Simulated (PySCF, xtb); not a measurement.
In(H)2(OH)(HOMe) (CH7InO2), SMILES CO.[OH][InH2] (of its parts, which are bonded in the computed structure), neutral, multiplicity 1.

GFN2-xTB (xtb) at its own geometry gives an orbital gap of 5.53 eV and a dipole moment of 3.51 D.

The structure is a stationary point at B3LYP-D3(BJ)/def2-SVP. The def2 effective core potentials stand for the cores of In; spin–orbit coupling is left out.

Problem. What does ωB97X/def2-TZVP (PySCF) give? (The exact figures need the calculation; the answer reports its results.)

Solution. gap 11.28 eV (levels -9.98 and 1.30 eV), dipole 3.81 D.
